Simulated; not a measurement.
Reactions of AlClFH3Si (`F[SiH2][AlH][Cl]`).

Calculated with an electronic-structure code (gas phase, PBE0-D4/def2-TZVP geometries, no zero-point term in ΔE). CCSD(T)/CBS adds triple-zeta CCSD(T) − MP2 to the extrapolated MP2 energy (def2 sets, frozen cores). This one scheme is used for every species. Functionals use def2-TZVPP. For Ge, Ti outer-core shells are correlated without core-valence functions, which leaves a few kJ/mol of doubt a bond. Scalar relativity is left out up to krypton. Each species was taken in one conformer, which may not be the lowest. Close contacts that the SMILES don't draw, and that count in the energies: Al···F 2.02 Å in `FC[SiH2][AlH][Cl]`; Al···F 1.99 Å in `[F][Al]([F])[S][AlH2]`; Cl···Al 2.51 Å in `F[SiH]([AlH2])[AlH][Cl]`.

| reaction | ωB97X-V (eV) |
| --- | --- |
| `F[SiH2][AlH][Cl]` + H–F → `F[SiH2]F` + `[AlH2][Cl]` | -1.67 |
| `F[SiH2][AlH][Cl]` + `[OH][Ti]([F])([F])[SH]` → `O[SiH2][AlH][Cl]` + `[F][Ti]([F])([F])[SH]` | 0.00 |
| `F[SiH2][AlH][Cl]` + `BC(=C)S` → `BC(=C)S[SiH2]F` + `[AlH2][Cl]` | -0.71 |
| `F[SiH2][AlH][Cl]` + `C=C[SiH2]O` → `C=C[SiH2]O[SiH2]F` + `[AlH2][Cl]` | -1.45 |
| `F[SiH2][AlH][Cl]` + NH₃ → `[NH2][AlH][Cl]` + `F[SiH3]` | -1.11 |
| `F[SiH2][AlH][Cl]` + `C=CCO` → `OC[SiH2]F` + `C=[CH][AlH][Cl]` | -0.28 |
| `F[SiH2][AlH][Cl]` + `OBCF` → `FC[SiH2][AlH][Cl]` + `OBF` | -0.45 |
| `F[SiH2][AlH][Cl]` + `F[Si]1([GeH3])CO1` → `F[SiH2][AlH][GeH3]` + `F[Si]1(Cl)CO1` | 0.65 |
| `F[SiH2][AlH][Cl]` + HCl → `F[SiH2]Cl` + `[AlH2][Cl]` | -1.18 |
| `F[SiH2][AlH][Cl]` + `[F][Al]([F])[S][AlH2]` → `F[SiH]([AlH2])[AlH][Cl]` + `[F][Al]([F])[SH]` | 1.30 |

Give the CCSD(T)/CBS values in the same order. (Best estimate.)

The calculation gave: -1.66, 0.09, -0.73, -1.48, -1.13, -0.30, -0.46, 0.63, -1.18, 1.32 eV.

Largest T1 diagnostic: 0.025, for `[F][Ti]([F])([F])[SH]`.

Wall-clock times of runs on species here (2 to 13 atoms): PBE0-D4/def2-TZVPP single point (28 runs), 0.15 to 17 s each on 2 to 4 threads, plus one NVIDIA H100 GPU for one of the runs; PBE0-D4/def2-TZVP vibrational analysis (23 runs), 1.2 s to 4 min each on 2 to 4 threads, plus one NVIDIA H100 GPU for one of the runs. They ran on various AMD EPYC, Arm Neoverse and Intel Xeon processors (where recorded). Some hosts and some GPUs were shared, so the times are rough. The program was a development build.
